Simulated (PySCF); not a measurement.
PySCF job for Ga(H)2(OH)(MeCN) (C2H6GaNO), SMILES CC#N.[OH][GaH2] (of its parts, which are bonded in the computed structure), neutral, multiplicity 1, C-PCM-ωB97X/def2-SVP. The structure is a stationary point at PBE-D3(BJ)/def2-SVP. The structure was generated by enumeration; whether it is a known compound was not checked.

```python
import numpy as np
from pyscf import gto, scf, dft
from pyscf.solvent import pcm

mol = gto.M(
    atom='''
    Ga   -1.21511718    0.22705553    0.14294698
    H    -1.54776953   -0.81755054    1.27852771
    H    -1.83604387    0.24011285   -1.31715608
    O    -0.64325050    1.82754756    0.82773070
    H    -0.64510153    2.51240480    0.13566348
    C     3.24028239   -1.44540196   -0.61435737
    C     1.86894937   -0.98758922   -0.48477019
    N     0.76976971   -0.61463622   -0.37365989
    H     3.93016908   -0.69799566   -0.17448101
    H     3.49827499   -1.58688950   -1.68253124
    H     3.37132872   -2.40878338   -0.08284015
    ''',
    basis='def2-SVP',
    charge=0,
    spin=0,
    max_memory=1600,
    verbose=3,
)
mf = dft.RKS(mol, xc='wb97x').density_fit(auxbasis='def2-universal-jkfit')
mf.grids.level = 3
mf.conv_tol = 1e-9
mf.max_cycle = 100
mf.kernel()
res = {}
for name, eps in {'water': 78.355, 'toluene': 2.3741, 'acetone': 20.493}.items():
    s = mf.PCM()
    s.with_solvent.method, s.with_solvent.eps, s.with_solvent.lebedev_order = 'C-PCM', eps, 29
    s.kernel(mf.make_rdm1())
    res[name] = (s.e_tot, eps, s.dip_moment(), s.mo_energy, s.converged)
    print(f'{name}: electrostatic solvation free energy {(s.e_tot - mf.e_tot) * 627.509474:.3f} kcal/mol')
```

Log of the run:

```
converged SCF energy = -2134.24487344478

WARN: PCM is an experimental feature. It is still in testing.
Features and APIs may be changed in the future.

converged SCF energy = -2134.26635673269
Dipole moment(X, Y, Z, Debye):  7.69798, -3.13722, -3.26392
water: electrostatic solvation free energy -13.481 kcal/mol

WARN: PCM is an experimental feature. It is still in testing.
Features and APIs may be changed in the future.

converged SCF energy = -2134.25672800881
Dipole moment(X, Y, Z, Debye):  7.16633, -2.97463, -3.00040
toluene: electrostatic solvation free energy -7.439 kcal/mol

WARN: PCM is an experimental feature. It is still in testing.
Features and APIs may be changed in the future.

converged SCF energy = -2134.26545774442
Dipole moment(X, Y, Z, Debye):  7.64745, -3.12232, -3.23849
acetone: electrostatic solvation free energy -12.917 kcal/mol
```

The run converged.
